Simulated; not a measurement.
Problem. The mean radii <r> (bohr) of the occupied orbitals of an atom or ion are listed with their occupations. Calculated with a radial shooting solver on a logarithmic mesh with Libxc functionals: scalar-relativistic Kohn-Sham, PBE, spin-polarised, spherical densities, finite nucleus; Fermi nuclear charge, rms radius of each element as measured or else 0.836 A^(1/3) + 0.57 fm.

orbital  occ.      <r>
1s up       1  0.01529
1s down     1  0.01529
2s up       1  0.06390
2s down     1  0.06387
2p up       3  0.05834
2p down     3  0.05831
3s up       1   0.1573
3s down     1   0.1575
3p up       3   0.1574
3p down     3   0.1576
3d up       2   0.1402

Name the element and its charge. Open shells, if any, are filled with parallel spins first.

Solution. Z = 85, astatine, charge +65: At65+ in [Ar] 3d2. The 1s radius gives Z: for a bare nucleus <r> = (2 gamma + 1)/(2Z) with gamma = sqrt(1 - (Z/c)^2), 0.01511 bohr for Z = 85, and screening makes it slightly larger (0.01529 here). The occupations add up to 20, and the charge is Z minus that.

The run behind this took 0.15 s of wall time on one thread (processor not recorded).
